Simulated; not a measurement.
Born–Oppenheimer molecular dynamics of AlH5NOPSi (10 atoms, charge 0, multiplicity 1). It starts at the highest image of a converged band. Of that band: Neighbouring images differ by up to 1.6 eV, so the band resolves the path poorly. A vibrational analysis at the climbing image gives one clearly imaginary mode, 1505i cm⁻¹: a first-order saddle point.

These are results of an electronic-structure code, RKS B3LYP/def2-SVP, not measurements.

- ensemble: NVE (velocity Verlet)
- time step: 0.5 fs
- steps asked: 200
- starting velocities drawn for: 100 K
- seed: 3519

Frames 2.5 fs apart, positions in Å, forces in eV/Å.

Velocities at 70.0 fs (Å/ps):

```
Al -1.07 1.55 1.16
N 14.22 0.35 4.99
Si -1.17 -1.97 -5.63
O -5.96 -11.15 4.29
P -0.83 8.04 -3.17
H -3.13 2.71 -5.58
H -3.56 17.19 -1.96
H -83.30 52.49 57.45
H 56.28 -92.66 47.51
H 17.57 -41.09 -11.52
```

```xyz
10
Properties=species:S:1:pos:R:3:forces:R:3 time_fs=70.0 energy_less_start_eV=-1.934 T=1968
Al -1.020 1.555 -0.018 0.46 0.29 -0.20
N 0.096 0.150 0.207 -0.18 0.18 -0.94
Si 0.037 -1.551 0.703 -2.44 -0.25 0.67
O 1.659 -1.628 0.196 -0.19 -0.86 0.11
P 1.778 -0.025 -0.373 -0.95 -0.07 -0.40
H -2.537 1.580 0.450 0.14 -0.12 0.00
H -0.272 2.767 -0.774 -0.30 -0.16 0.19
H -0.404 -1.339 2.115 0.70 -0.64 0.34
H -1.281 -2.749 0.356 2.36 1.61 -0.26
H 1.449 -0.263 -1.800 0.40 0.00 0.48
10
Properties=species:S:1:pos:R:3:forces:R:3 time_fs=72.5 energy_less_start_eV=-1.604 T=1652
Al -1.022 1.559 -0.015 0.76 0.26 -0.21
N 0.131 0.152 0.217 -0.96 0.59 -1.20
Si 0.031 -1.556 0.691 -2.57 -0.41 3.07
O 1.644 -1.657 0.207 0.12 -0.06 -0.10
P 1.775 -0.005 -0.381 -0.63 -1.24 -0.38
H -2.541 1.583 0.436 0.13 -0.16 0.02
H -0.291 2.803 -0.772 -0.34 -0.36 0.28
H -0.584 -1.230 2.243 1.26 -0.86 -1.65
H -1.073 -2.928 0.464 1.91 1.97 -0.52
H 1.505 -0.363 -1.811 0.31 0.28 0.69
10
Properties=species:S:1:pos:R:3:forces:R:3 time_fs=75.0 energy_less_start_eV=-1.562 T=1610
Al -1.023 1.564 -0.013 0.90 0.03 -0.10
N 0.161 0.156 0.222 -1.77 0.74 -1.30
Si 0.020 -1.562 0.685 -1.43 -0.16 3.64
O 1.629 -1.686 0.218 0.30 0.68 -0.26
P 1.770 0.012 -0.390 0.00 -1.98 0.08
H -2.537 1.576 0.424 0.03 -0.20 0.06
H -0.329 2.818 -0.754 -0.21 -0.27 0.19
H -0.692 -1.171 2.280 1.26 -0.87 -2.02
H -0.753 -2.993 0.542 0.84 1.64 -0.70
H 1.578 -0.447 -1.783 0.08 0.39 0.40
10
Properties=species:S:1:pos:R:3:forces:R:3 time_fs=77.5 energy_less_start_eV=-1.547 T=1594
Al -1.021 1.569 -0.011 0.85 -0.37 0.10
N 0.184 0.163 0.222 -2.43 0.68 -1.33
Si 0.006 -1.568 0.687 0.42 1.57 3.58
O 1.616 -1.713 0.227 0.54 1.53 -0.41
P 1.766 0.025 -0.399 0.72 -2.25 0.85
H -2.531 1.557 0.415 -0.06 -0.23 0.10
H -0.379 2.819 -0.726 0.02 0.08 -0.02
H -0.725 -1.165 2.197 0.99 -0.80 -1.83
H -0.388 -2.968 0.578 -0.86 -0.48 -0.82
H 1.656 -0.509 -1.734 -0.19 0.28 -0.22
10
Properties=species:S:1:pos:R:3:forces:R:3 time_fs=80.0 energy_less_start_eV=-1.262 T=1319
Al -1.018 1.573 -0.009 0.65 -0.69 0.24
N 0.197 0.173 0.215 -2.73 0.48 -1.30
Si -0.007 -1.571 0.696 1.70 2.14 1.99
O 1.605 -1.734 0.235 0.93 2.42 -0.54
P 1.764 0.035 -0.406 1.26 -2.22 1.39
H -2.529 1.524 0.413 -0.07 -0.25 0.13
H -0.428 2.825 -0.699 0.21 0.43 -0.22
H -0.701 -1.204 2.011 0.10 -0.46 -0.35
H -0.067 -2.971 0.566 -1.68 -1.99 -0.67
H 1.722 -0.554 -1.696 -0.37 0.14 -0.66
10
Properties=species:S:1:pos:R:3:forces:R:3 time_fs=82.5 energy_less_start_eV=-0.633 T=712
Al -1.013 1.575 -0.006 0.41 -0.59 0.20
N 0.198 0.185 0.204 -2.59 0.08 -1.15
Si -0.016 -1.570 0.709 4.08 -1.02 -2.65
O 1.597 -1.746 0.241 1.10 2.98 -0.50
P 1.763 0.040 -0.411 1.46 -2.22 1.26
H -2.530 1.477 0.417 0.04 -0.22 0.11
H -0.466 2.854 -0.683 0.21 0.42 -0.20
H -0.680 -1.267 1.818 -2.24 0.54 3.56
H 0.154 -3.074 0.516 -2.02 -0.19 -0.16
H 1.768 -0.591 -1.695 -0.47 0.23 -0.46
10
Properties=species:S:1:pos:R:3:forces:R:3 time_fs=85.0 energy_less_start_eV=-0.530 T=611
Al -1.007 1.576 -0.003 0.12 -0.08 0.01
N 0.188 0.197 0.187 -2.07 -0.57 -0.89
Si -0.017 -1.571 0.717 3.76 -1.87 -2.52
O 1.593 -1.746 0.245 1.04 3.15 -0.36
P 1.766 0.040 -0.413 1.33 -2.35 0.82
H -2.529 1.416 0.428 0.19 -0.15 0.06
H -0.492 2.906 -0.678 0.07 0.02 0.01
H -0.779 -1.305 1.811 -1.78 0.28 2.60
H 0.256 -3.192 0.456 -2.17 1.10 0.23
H 1.785 -0.612 -1.720 -0.49 0.46 0.04
10
Properties=species:S:1:pos:R:3:forces:R:3 time_fs=87.5 energy_less_start_eV=-0.742 T=817
Al -1.001 1.577 0.000 -0.23 0.46 -0.15
N 0.169 0.207 0.167 -1.26 -1.25 -0.65
Si -0.011 -1.576 0.720 0.92 -1.26 0.41
O 1.593 -1.735 0.248 1.07 3.07 -0.28
P 1.771 0.036 -0.414 0.89 -2.42 0.63
H -2.516 1.347 0.443 0.24 -0.03 0.01
H -0.513 2.961 -0.673 -0.04 -0.38 0.21
H -0.973 -1.327 1.949 0.84 -0.33 -0.88
H 0.230 -3.249 0.409 -1.99 1.57 0.37
H 1.773 -0.607 -1.743 -0.44 0.57 0.31
10
Properties=species:S:1:pos:R:3:forces:R:3 time_fs=90.0 energy_less_start_eV=-0.862 T=934
Al -0.995 1.579 0.003 -0.56 0.73 -0.18
N 0.145 0.211 0.143 -0.35 -1.79 -0.48
Si -0.002 -1.583 0.724 -0.54 -0.73 1.06
O 1.597 -1.713 0.250 1.14 2.73 -0.21
P 1.778 0.027 -0.413 0.26 -2.23 0.83
H -2.490 1.275 0.458 0.16 0.09 0.00
H -0.537 2.993 -0.656 -0.06 -0.51 0.26
H -1.126 -1.366 2.048 1.80 -0.30 -1.79
H 0.086 -3.214 0.383 -1.55 1.59 0.31
H 1.736 -0.569 -1.750 -0.31 0.43 0.20
10
Properties=species:S:1:pos:R:3:forces:R:3 time_fs=92.5 energy_less_start_eV=-1.381 T=1434
Al -0.991 1.583 0.005 -0.77 0.59 -0.08
N 0.119 0.208 0.118 0.44 -2.07 -0.32
Si 0.006 -1.592 0.730 -1.38 0.58 1.02
O 1.605 -1.680 0.251 1.07 1.98 -0.05
P 1.785 0.014 -0.411 -0.39 -1.78 1.20
H -2.455 1.209 0.474 -0.04 0.18 0.03
H -0.564 2.997 -0.624 0.02 -0.30 0.16
H -1.174 -1.422 2.044 2.06 -0.07 -1.68
H -0.149 -3.088 0.374 -0.87 0.76 -0.09
H 1.679 -0.505 -1.747 -0.16 0.15 -0.19
10
Properties=species:S:1:pos:R:3:forces:R:3 time_fs=95.0 energy_less_start_eV=-1.900 T=1935
Al -0.988 1.588 0.008 -0.84 0.04 0.12
N 0.095 0.196 0.091 0.94 -1.98 -0.11
Si 0.011 -1.599 0.737 -1.39 2.44 0.47
O 1.618 -1.640 0.251 0.77 0.77 0.27
P 1.791 -0.002 -0.406 -0.96 -1.14 1.18
H -2.422 1.154 0.492 -0.22 0.25 0.07
H -0.589 2.984 -0.583 0.15 0.15 -0.03
H -1.101 -1.482 1.943 1.83 0.28 -0.69
H -0.436 -2.921 0.358 -0.31 -0.73 -0.89
H 1.614 -0.433 -1.754 0.03 -0.08 -0.38
10
Properties=species:S:1:pos:R:3:forces:R:3 time_fs=97.5 energy_less_start_eV=-1.949 T=1981
Al -0.987 1.593 0.010 -0.79 -0.64 0.30
N 0.075 0.176 0.064 1.09 -1.46 0.15
Si 0.013 -1.602 0.746 -0.21 2.34 -2.57
O 1.633 -1.597 0.253 0.40 -0.75 0.74
P 1.796 -0.021 -0.399 -1.41 -0.30 0.42
H -2.402 1.113 0.513 -0.28 0.32 0.07
H -0.605 2.979 -0.543 0.24 0.50 -0.18
H -0.926 -1.525 1.811 0.14 0.61 2.30
H -0.741 -2.788 0.291 0.53 -0.48 -1.15
H 1.551 -0.365 -1.780 0.28 -0.15 -0.08
```

Of the whole run (100 fs, mean temperature of the second half 1440 K): The conserved energy stayed within 0.68 meV per atom of its start (net change 0.2 meV per atom), so the integration is sound. The system heated up, since it started high on the potential surface and ran downhill. A run of 0.1 ps of so small a system gives no equilibrium averages. The orbitals stay closed-shell, which can raise the energy where a bond breaks towards radicals; this wasn't checked here.

Time of the run: 8 min on 2 threads of Arm Neoverse V2, on a shared host, peak memory 0.24 GiB.
